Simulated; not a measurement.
All-electron atom: the darmstadtium ion Ds+ in [Rn] 5f14 6d7 7s2 (not the ground configuration). Calculated with a radial shooting solver on a logarithmic mesh with Libxc functionals: scalar-relativistic Kohn-Sham, PBE, spin-polarised, spherical densities, point nucleus; open shells are filled with parallel spins first (spin-orbit coupling, left out, can overturn this in heavy ions).

Normalised radial functions P(r) = r R(r), r in bohr:

r         5f down
0.001843   0.0000
0.002518   0.0000
0.00344    0.0000
0.004662   0.0000
0.006369   0.0001
0.008701   0.0003
0.01179    0.0009
0.01611    0.0027
0.02201    0.0078
0.02983    0.0207
0.04075    0.0529
0.05567    0.1244
0.07606    0.2606
0.1031     0.4615
0.1408     0.6717
0.1924     0.7068
0.2607     0.3709
0.3562    -0.3451
0.4866    -1.0540
0.6595    -1.2850
0.901     -1.0024
1.231     -0.5383
1.682     -0.1999
2.279     -0.0516
3.113     -0.0079
4.253     -0.0006
5.765     0.0000
7.875     0.0000

5f down: eigenvalue -67.580 eV, 1 radial node at r = 0.310 bohr, <r> = 0.750 bohr, 90 % of the charge inside 1.14 bohr.

The run behind this took 0.47 s of wall time on one thread (processor not recorded).
